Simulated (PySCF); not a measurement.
# Electronic absorption of SnEt(SiH3)3

SnEt(SiH3)3, C2H14Si3Sn.
SMILES: `C[CH2][Sn]([SiH3])([SiH3])[SiH3]`

Method used: PySCF, TDDFT CAM-B3LYP/def2-SVPD, vertical, gas phase, core orbitals frozen in the response, def2 core potentials past Kr. Isolated species at its PBE0-D3(BJ)/def2-SVP geometry, gas phase. Spin–orbit coupling is left out.

```csv
state,E (eV),λ (nm),f,|μ| (D),"main configurations (H = HOMO, L = LUMO)"
S1,6.15,201.6,0.035,1.23,"H→L (66%), H-1→L+1 (10%)"
S2,6.20,200.0,0.033,1.18,H-1→L (76%)
S3,6.27,197.7,0.011,0.67,"H-1→L+1 (42%), H→L+3 (23%), H→L+2 (14%)"
S4,6.55,189.2,0.060,1.56,"H→L+1 (48%), H-2→L (30%)"
S5,6.57,188.8,0.022,0.94,"H-2→L (53%), H→L+1 (28%), H-2→L+2 (11%)"
S6,6.65,186.4,0.0049,0.44,"H-1→L+3 (24%), H-1→L+2 (21%), H-1→L+4 (12%)"
S7,6.67,185.9,0.0098,0.62,"H→L+3 (25%), H-2→L+1 (22%), H→L+4 (12%)"
S8,6.72,184.5,0.096,1.94,"H-2→L+1 (45%), H→L+4 (35%)"
S9,6.78,182.9,0.089,1.86,"H-1→L+4 (38%), H-2→L+3 (30%), H-2→L+2 (12%)"
S10,6.83,181.6,0.664,5.06,"H→L+2 (61%), H-1→L+1 (13%), H→L (10%)"
```

Triplets (Tamm–Dancoff): T1 5.45 eV, H→L (74%); T2 5.50 eV, H-1→L (58%), H→L+1 (16%), H-1→L+3 (12%); T3 5.65 eV, H-2→L (34%), H-2→L+2 (31%), H-2→L+4 (13%); T4 5.69 eV, H-1→L+1 (58%), H→L+3 (22%).

The lowest singlet lies at 6.15 eV (202 nm, ultraviolet) and is of moderate strength; its leading configuration is HOMO→LUMO (66%). The strongest level in the table is S10 at 6.83 eV (182 nm, f = 0.664). It is the last of those listed, so stronger ones may follow. Löwdin shares by element: HOMO (one of a set within 0.03 eV) silicon 44% or more, tin 29%, hydrogen 4% or more (atoms not listed hold the other 22%); LUMO silicon 43%, tin 19% (atoms not listed hold the other 38%). Weighted by f, the mean energy of these states is 6.74 eV. The listed states span 0.68 eV, and the widest gap between neighbours is 0.28 eV (S3 to S4). Only the lowest 10 singlets were computed, as vertical energies without vibronic structure.

Timing: the TDDFT CAM-B3LYP/def2-SVPD run behind this (20 atoms in its input) needed 2.3 min of wall time on one thread of Intel Xeon at 2.7 GHz, with a peak memory of 1.6 GiB. The host was shared with other jobs, which can slow a run.
